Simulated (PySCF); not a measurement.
Bonds: Zr1-C2, Zr1-C5, Zr1-C6, Zr1-C7, Zr1-C8, Zr1-Cl18, Zr1-Cl19, Zr1-Cl20, C2-C3, C2-C5, C2-C8, C3-C4, C5-C6, C6-C7, C7-C8. C3 carries H9, H10; C4 carries H11, H12, H13; C5 carries H14; C6 carries H15; C7 carries H16; C8 carries H17.

scalar relativity only through the core potential, equivalent nuclei averaged, a single conformation, gas phase. Shieldings: GIAO KT2/pcSseg-1 (def2-TZVP on Zr); geometry: PBE0-D3(BJ)/def2-SVP; PySCF.

References, each an isolated molecule treated in the same way: 13C (183.22 ppm), 1H (31.18 ppm) against TMS; 35Cl (942.74 ppm) against HCl.

```json
{"atoms": "C2", "nucleus": "13C", "count": "1", "δ (ppm)": "?"}
{"atoms": "H15/H16", "nucleus": "1H", "count": "2", "δ (ppm)": "?"}
{"atoms": "C3", "nucleus": "13C", "count": "1", "δ (ppm)": "29.3"}
{"atoms": "H11/H12/H13", "nucleus": "1H", "count": "3", "δ (ppm)": "1.30"}
{"atoms": "C5/C8", "nucleus": "13C", "count": "2", "δ (ppm)": "113.0"}
{"atoms": "H14/H17", "nucleus": "1H", "count": "2", "δ (ppm)": "6.42"}
{"atoms": "C4", "nucleus": "13C", "count": "1", "δ (ppm)": "?"}
{"atoms": "Cl18/Cl19/Cl20", "nucleus": "35Cl", "count": "3", "δ (ppm)": "487"}
{"atoms": "H9/H10", "nucleus": "1H", "count": "2", "δ (ppm)": "2.56"}
{"atoms": "C6/C7", "nucleus": "13C", "count": "2", "δ (ppm)": "111.2"}
```

Estimate the values marked ?.

Results:


- C2: 132.4 ppm, carbon bonded to 3 C, Zr
- C4: 20.9 ppm, carbon bonded to C, 3 H
- H15/H16: 6.33 ppm, hydrogen on a carbon bonded to 2 C, Zr

Zr is described by an effective core potential, so it has no shielding of its own here; spin–orbit effects on the atoms bonded to it, which can be large, are absent, and the values of these neighbours are rough. Shifts are as computed, not scaled to solution data. Of 1309 compounds with measured shifts, 239 miss one by over three times the rms of a fit or turn the order of signals round; such compounds aren't used in these exercises. The averaged Cl atoms aren't alike in the static structure (σ from 432 to 471 ppm); the average presumes fast exchange among these sites.

Timing: the KT2/pcSseg-1 Zr:def2-TZVP NMR shielding run behind this (20 atoms in its input) took 1.9 min on one thread of Arm Neoverse V2, with a peak memory of 1.4 GiB. The host was shared with other jobs.
